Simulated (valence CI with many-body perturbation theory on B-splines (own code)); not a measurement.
## E1 transitions of Md37+

Calculated by valence CI with perturbative core correlation (CI+MBPT): four valence electrons over a frozen Dirac-Fock core [Kr] 4d10 4f14, a basis of 11 s, 11 p, 10 d, 8 f, 5 g, 2 h functions for each j, with the one-electron correlation potential Σ1, the two-electron term Σ2, the three-electron term Σ3, Breit, model QED; selected CI, second order for the rest, scaled by the run's own slope (own B-spline code, finite nucleus).

No measured spectrum was set against this ion. As an estimate, large intervals hold to a few tenths of a per cent, small ones and those within an open d or f shell to about a per cent. The list stops below the first excitations out of the core.

Lines 1 to 5 of 5 in falling wavelength, among levels below 2110900 cm⁻¹, chosen from the strongest by gf and those to the six lowest levels. Wavelengths and rates use the calculated energies. Electric multipoles are in the length gauge, E1 and E2 with the static RPA response of the core. Weak lines are less certain than strong ones. Lines between different terms over intervals too small for the method are left out, as are lines whose strength nearly cancels.

Levels are named by their leading jj configuration (3d3/2^4 stands for four electrons in 3d with j = 3/2), which in mixed levels can hold well under half, so a name can repeat and another be missing.

| λ vac (Å) | Upper | Lower | A (s⁻¹) | S (a.u.) with core polarisation | S without |
| --- | --- | --- | --- | --- | --- |
| 149.1 | (5s 5p1/2^2 5p3/2) J=2 | (5s^2 5p1/2 5p3/2) J=2 | 1.46e+10 | 1.20e-01 | 1.40e-01 |
| 143.8 | (5s 5p1/2^2 5p3/2) J=2 | (5s^2 5p1/2 5p3/2) J=1 | 1.62e+10 | 1.19e-01 | 1.40e-01 |
| 132.9 | (5s 5p1/2^2 5p3/2) J=1 | (5s^2 5p1/2 5p3/2) J=2 | 4.47e+10 | 1.56e-01 | 1.82e-01 |
| 128.7 | (5s 5p1/2^2 5p3/2) J=1 | (5s^2 5p1/2 5p3/2) J=1 | 1.21e+10 | 3.82e-02 | 4.45e-02 |
| 54.93 | (5s 5p1/2^2 5p3/2) J=1 | (5s^2 5p1/2^2) J=0 | 8.24e+11 | 2.02e-01 | 2.34e-01 |

The run behind this took 1.8 min (wall time) on one thread of Arm Neoverse V1. The host was shared with other jobs.
